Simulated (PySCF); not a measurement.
Start geometry of `C=C[CH2][AlH3-]` from GFN2-xTB (Å):
```
atom  x, y, z in Å
C1    -1.9947    0.7193    0.0107
C2    -0.8860    0.4281   -0.6698
C3     0.0254   -0.6826   -0.4157
Al4    1.7943   -0.2269    0.5972
H5    -2.3304    0.1009    0.8291
H6    -2.5790    1.6073   -0.1843
H7    -0.5902    1.0983   -1.4744
H8    -0.4824   -1.4754    0.1530
H9     0.3548   -1.1267   -1.3678
H10    2.7180   -1.5418    0.4226
H11    2.4994    1.0560   -0.0757
H12    1.4719    0.0428    2.1491
```

Q: What comes out of this run: PBE0-D3(BJ)/def2-SVP geometry optimisation, gas phase in PySCF?

A: 
```
atom  x, y, z in Å
C1    -1.9904    0.6909    0.1403
C2    -0.8681    0.3913   -0.5406
C3     0.0453   -0.7408   -0.3471
Al4    1.8045   -0.1935    0.5869
H5    -2.3669    0.0375    0.9359
H6    -2.5435    1.6164   -0.0476
H7    -0.5525    1.1135   -1.3099
H8    -0.4163   -1.5499    0.2462
H9     0.3762   -1.1583   -1.3153
H10    2.8281   -1.4806    0.4753
H11    2.4335    1.1015   -0.2098
H12    1.5032    0.1684    2.1588
```

The energy falls by 5.6 kJ/mol over 6 energy and gradient evaluations, the largest force component goes from 0.0091 to 2.9e-04 Eh/bohr, and the atoms move by 0.078 Å rms after alignment. Among the bonds, Al4–H11 and Al4–H12 change most and about equally (+0.033 to +0.034 Å). Bonds longer at the end by more than 0.005 Å: 8 of 11; shorter: 1. Among the angles that change most is C2–C3–Al4, from 116.6° to 112.7°. Rotational constants go from 14884, 2518, 2406 to 14481, 2569, 2445 MHz. The orientation of the end geometry is arbitrary; only internal coordinates are fixed.

The run used 100 basis functions and 37 SCF cycles in all.

Not checked by PBE0-D3(BJ)/def2-SVP frequencies.

One conformer stands for the species.

The PBE0-D3(BJ)/def2-SVP geometry optimisation behind this (12 atoms in its input) took 16 s on one thread (processor not recorded).
